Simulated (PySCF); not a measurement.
**EPR parameters of C7H7**

Species: C₇H₇ (doublet state).
Structure used (GFN2-xTB), in Å, numbered top down from 1:
```
atom  x, y, z in Å
C1     2.9136   -0.5318   -0.5959
C2     1.7901   -0.8441   -0.2723
C3     0.5143   -1.2101    0.1046
C4    -0.4919   -0.2864    0.4449
C5    -1.8413   -0.8223    0.8560
C6    -0.2950    1.0328    0.4171
C7    -0.1294    2.3108    0.3957
H8     3.8877   -0.2667   -0.8791
H9     0.2843   -2.2653    0.1426
H10   -1.7369   -1.4767    1.7205
H11   -2.5157   -0.0092    1.1121
H12   -2.2808   -1.3980    0.0420
H13    0.2258    2.8615    1.2564
H14   -0.3254    2.9050   -0.4868
```

The species is `C(/C=C(\[C]=C)C)#C` [radical].

Computed, not measured: UKS B3LYP, pcH-1 on C H, non-relativistic, mean-field spin-orbit, GIAO in PySCF. Isolated species at its GFN2-xTB geometry, gas phase. Couplings are sensitive to structure, and on GFN2-xTB geometries they can be far from those on DFT ones. Stability of the SCF solution: not tested. ⟨S²⟩ is 0.779 where a pure state has 0.75.

```
g1, g2, g3 : 2.00218, 2.00234, 2.00296
g_iso      : 2.00249
Form of g  : rhombic: the two nearest values differ by 21 % of g3 − g1
⟨S²⟩       : 0.7787 (exact 0.7500)
```

Isotropic coupling and dipolar principal values T1 to T3, in 10⁻⁴ cm⁻¹; ρ(0) is the spin density at the nucleus (1 × 10⁻⁴ cm⁻¹ = 2.998 MHz):

```csv
atom,isotope,a_iso,T1,T2,T3,Mulliken spin population,ρ(0) (bohr⁻³)
C1,13C,10.0,-10.1,-7.4,17.5,0.37,0.0267
C2,13C,-16.4,-5.5,-0.1,5.5,-0.19,-0.0438
C3,13C,18.6,-16.7,-16.0,32.7,0.62,0.0496
C4,13C,-14.7,-7.7,3.2,4.5,-0.21,-0.0392
C5,13C,2.0,-0.3,0.0,0.4,0.01,0.0053
C6,13C,12.7,-13.4,-10.0,23.4,0.46,0.0337
C7,13C,-10.1,-2.5,0.7,1.8,-0.08,-0.0270
H8,1H,-9.5,-4.5,-0.4,4.9,-0.02,-0.0063
H9,1H,-14.2,-7.8,-0.2,7.9,-0.03,-0.0095
H10,1H,-4.2,-0.6,-0.3,1.0,0.00,-0.0028
H11,1H,-0.6,-0.6,-0.4,1.1,0.00,-0.0004
H12,1H,-4.4,-0.6,-0.3,0.9,0.00,-0.0029
H13,1H,28.4,-0.8,-0.6,1.4,0.04,0.0191
H14,1H,28.4,-0.8,-0.6,1.4,0.04,0.0191
```

Largest spin populations (Mulliken): C3 (+0.62), C6 (+0.46), C1 (+0.37) and C4 (-0.21). Three atoms exceed +0.15. The positive populations add up to 1.54 and the negative ones to -0.54, together 2S = 1. The angles at C3 add up to 360.0°, so it is planar; its axial dipolar tensor and the negative coupling of its proton fit spin in a p orbital normal to that plane.

The SMILES `C#C/C=C(/C)[C]=C` draws the unpaired electron on C6, whose computed spin population is only +0.46.

Axes: g2 points within 12° of the C6–C7 bond and g3 points within 11° of the C1–H8 bond.

Under fast tumbling the dipolar parts average out, and these isotropic splittings remain: 1 × 1H (H13, I = 1/2, 2 lines) with 3.04 mT, 1 × 1H (H14, I = 1/2, 2 lines) with 3.04 mT, 1 × 1H (H9, I = 1/2, 2 lines) with 1.52 mT, 1 × 1H (H8, I = 1/2, 2 lines) with 1.01 mT and 3 × 1H (H10/H11/H12, I = 1/2, 4 lines) with 0.33 mT.

Means are taken over nuclei equivalent by connectivity, which assumes that they swap fast. H13 and H14 aren't averaged: C7 is flat or nearly so (angle sum 360°), and its turn about the short C7–C6 bond (1.29 Å) is taken as slow. The three 1H nuclei of mean -9.2 MHz run from -13.2 to -1.8 MHz in the frozen geometry.

The 13C coupling of C3 (55.7 MHz) shows only in satellite lines or after enrichment, since that isotope makes up about 1.07 % of natural carbon.

β density exceeds α density at some nuclei, such as C2 (-0.0438), C4 (-0.0392) and C7 (-0.0270), spin density in bohr⁻³. In a single determinant that takes different orbitals for the two spins, that is spin polarisation.

The run took 26 s (with the writing of density and orbital grids) on an AMD EPYC 9R45 with one thread, no GPU, shared host, and the process peaked at 0.88 GiB of memory.
